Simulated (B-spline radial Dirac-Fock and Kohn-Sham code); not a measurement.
**EELS cross sections of the Bi N2 (4p1/2) edge**

System: the free bismuth atom in the configuration [Xe] 4f14 5d10 6s2 6p3. The computed values come from a radial atomic solver: the first Born approximation with generalised oscillator strengths from a Dirac-Hartree-Slater potential (longitudinal and transverse terms; continuum final states only, so no white lines or fine structure). The edge is taken at 805.2 eV (tabulated value).

Edge shape dσ/dE in barn per eV:

```
E − edge (eV)  60 kV, 10 mrad  120 kV, 50 mrad  300 kV, 50 mrad
            1           0.467             1.53             1.18
            3           0.509             1.61             1.26
            6           0.544             1.68             1.33
           10           0.560             1.72             1.38
           15           0.561             1.74             1.43
           20           0.554             1.73             1.43
           30           0.537             1.70             1.41
           40           0.522             1.66             1.38
           50           0.509             1.62             1.35
           65           0.491             1.58             1.31
           80           0.472             1.55             1.28
          100           0.448             1.52             1.26
          125           0.420             1.49             1.24
          150           0.393             1.46             1.23
          200           0.346             1.40             1.20
          250           0.305             1.33             1.16
          300           0.269             1.25             1.12
```

For the first setting the maximum lies 15 eV above the edge. The intensity 300 eV above the edge is 48 % of the maximum.
